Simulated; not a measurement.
AlCl2(NCS) (AlCSNCl2). Charge 0, multiplicity 1. Geometry relaxed at PBE-D4/def2-SVP.

Cartesian coordinates in Å:
```
Al 0.655 -0.526 0.872
Cl 1.162 0.565 2.580
Cl 1.262 -2.513 0.649
N -0.304 0.244 -0.405
C -0.960 0.772 -1.279
S -1.815 1.458 -2.417
```

Estimate the harmonic wavenumbers at RKS PBE-D4/def2-SVP (unscaled). Is this a minimum?

45, 75, 134, 200, 219, 351, 485, 494, 581, 630, 1053, 2105 cm⁻¹. Yes, no mode is imaginary beyond noise. Zero-point energy 38.1 kJ/mol. It took 28 s on 2 threads of AMD EPYC 7R13 on a shared host.
